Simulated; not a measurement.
Basis-set extrapolation for CH₆BNS, SMILES `BNCS` (PBE0-D4/def2-TZVP geometry, frozen core, the Gaussian-basis code of the program). Multiplicity 1, RHF reference.

```
                      def2-TZVPP   def2-QZVPP
                 HF  -518.108145  -518.125523
    MP2 correlation    -0.668181    -0.716304
CCSD(T) correlation    -0.744252      not run
```

Energies in hartree. Use E(X) = E(∞) + A·exp(−7.88·√X) for Hartree–Fock and E(X) = E(∞) + B·X^(−2.97) for correlation, with X = 3 and 4, and add CCSD(T) minus MP2 of the smaller set to the MP2 limit.

Q: What is the CCSD(T) energy at the basis-set limit?

A: HF limit: -518.125523 + (-0.017378) × 0.13774 = -518.12792. MP2 limit: -0.716304 + (-0.048123) × 0.74074 = -0.75195. Higher-order term: -0.744252 − (-0.668181) = -0.07607. Total: -518.95594 hartree, 271.9 kJ/mol below CCSD(T)/def2-TZVPP.

Wall times of runs on this molecule (10 atoms): PBE0-D4/def2-TZVPP single point, 4.1 s; PBE0-D4/def2-TZVP vibrational analysis, 2.9 min. They ran on 2 threads of Intel Xeon Platinum 8375C. The hosts were shared with other jobs. The program was a development build.
